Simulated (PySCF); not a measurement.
Unrelated species, one level of theory. Computed with TDDFT PBE0/def2-SVPD, vertical, gas phase, core orbitals frozen in the response (PySCF 2.14.0, density-fitted response routines). Geometries: GFN2-xTB; one conformer of each isolated species. Triplets are in the Tamm–Dancoff approximation.

Task: Rank by computed lowest singlet excitation energy, highest first.
A. `CCC[C@]1(F)SC1(F)F`
B. `CN[C@@H](C)CN`
C. `c1cnnnc1`
D. `c1ccc(N2CC2)cc1`
E. `C#C[C@@H]1CCC[C@H]1C#N`
F. `s1c(Cl)pc(F)c1`

Result: E (6.63 eV), B (5.87 eV), A (5.29 eV), D (4.88 eV), F (4.54 eV), C (3.41 eV).

```csv
SMILES,S1 (eV),f (S1),HOMO (eV),gap (eV),T1 (eV),first f ≥ 0.01 (nm),S1 mainly
C#C[C@@H]1CCC[C@H]1C#N,6.63,0.001,-8.07,8.29,5.41,169,H→L+1 (34%)
CN[C@@H](C)CN,5.87,0.001,-6.32,7.06,5.70,189,H→L (90%)
CCC[C@]1(F)SC1(F)F,5.29,0.001,-7.89,7.14,4.80,181,H→L (98%)
c1ccc(N2CC2)cc1,4.88,0.024,-6.05,5.93,3.90,254,H→L (88%)
Fc1csc(Cl)p1,4.54,0.080,-7.24,5.20,2.86,273,H→L (74%)
c1cnnnc1,3.41,0.004,-7.12,5.15,2.46,181,H→L (100%)
```

H and L stand for HOMO and LUMO.

Mean S1 by what the SMILES shows (count): single bonds only 5.58 eV (2); an aromatic ring 4.28 eV (3).

- `C#C[C@@H]1CCC[C@H]1C#N`: Löwdin shares by element: HOMO carbon 86% or more; LUMO carbon 27% or more, nitrogen 8% (atoms not listed hold the other 65%).
- `CN[C@@H](C)CN`: Löwdin shares by element: HOMO nitrogen 62%, carbon 12% or more (atoms not listed hold the other 26%); LUMO carbon 38% or more, hydrogen 11% or more (atoms not listed hold the other 51%).
- `CCC[C@]1(F)SC1(F)F`: Löwdin shares by element: HOMO sulfur 72%, carbon 13% or more (atoms not listed hold the other 15%); LUMO sulfur 53%, carbon 32% or more (atoms not listed hold the other 16%).
- `c1ccc(N2CC2)cc1`: Löwdin shares by element: HOMO carbon 36% or more, nitrogen 27% (atoms not listed hold the other 37%); LUMO carbon 73% or more (atoms not listed hold the other 27%).
- `Fc1csc(Cl)p1`: Löwdin shares by element: HOMO carbon 45% or more, chlorine 20%, phosphorus 19% (atoms not listed hold the other 15%); LUMO phosphorus 30%, carbon 28% or more, sulfur 20%, chlorine 8%.
- `c1cnnnc1`: Löwdin shares by element: HOMO nitrogen 87%, carbon 5% or more; LUMO nitrogen 53%, carbon 24% or more (atoms not listed hold the other 24%).

Run times: 6 timed runs behind this (TDDFT PBE0/def2-SVPD; inputs of 8 to 18 atoms) took 24 to 62 s of wall time each (median 49 s), on one thread of various Arm Neoverse processors (where recorded). Some hosts were shared, so the times are rough.
